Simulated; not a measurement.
Reactions of CH$_{7}$BFNOSi (`BN[Si](C)(O)F`).

Program: an electronic-structure code. Geometries: PBE0-D4/def2-TZVP. ΔE: electronic, gas phase. CCSD(T)/CBS is the MP2 limit (def2-TZVPP, def2-QZVPP) plus CCSD(T) − MP2 in def2-TZVPP, frozen cores. This one scheme is used for every species, atoms too. No spin–orbit coupling; open shells (•) take unrestricted orbitals. Spin–orbit coupling would lower the free atoms: a little for B, C, F, O, Si. Elements past krypton have def2 core potentials. For Te outer-core shells are correlated without core-valence functions, so the limit isn't a true one: a few kJ/mol of doubt a bond, and 10 to 20 or more in all where bonds break to atoms. Each species was taken in one conformer, which may not be the lowest.

**Question.** Order these by ΔE at CCSD(T)/CBS, lowest first. (Best estimate.)
A. `BN[Si](C)(O)F` + CH₃OH → `CO[Si](C)(O)F` + `BN`
B. `BN[Si](C)(O)F` → `NC(F)([SiH3])BO`
C. `BN[Si](C)(O)F` + H₂ → `C[SiH](O)F` + `BN`
D. `BN[Si](C)(O)F` + H₂Te → `C[Si](O)(F)[TeH]` + `BN`
E. `BN[Si](C)(O)F` + H–F → `C[Si](O)(F)F` + `BN`
F. `BN[Si](C)(O)F` → `B[NH]`• + `C[Si](O)F`•
G. `BN[Si](C)(O)F` → `BNC` + `O[Si]F`
H. `BN[Si](C)(O)F` → B• + C• + F• + 7 H• + N• + O• + Si•

**Answer.** E (-1.03 eV), A (-0.60 eV), D (+0.02 eV), C (+0.49 eV), G (+2.97 eV), B (+4.99 eV), F (+5.46 eV), H (+53.69 eV).

Largest T1 diagnostic: 0.030, for `B[NH]`•, so its coupled-cluster energy is less sure.

Wall-clock times of runs on species here (2 to 13 atoms): PBE0-D4/def2-TZVPP single point (15 runs), 0.05 to 2.5 s each on 2 to 4 threads, plus one NVIDIA H100 GPU for 3 of the runs; PBE0-D4/def2-TZVP vibrational analysis (11 runs), 0.15 s to 1.8 min each on 2 to 4 threads. They ran on various AMD EPYC and Arm Neoverse processors (where recorded). Some hosts and some GPUs were shared with other jobs. The program was a development build.
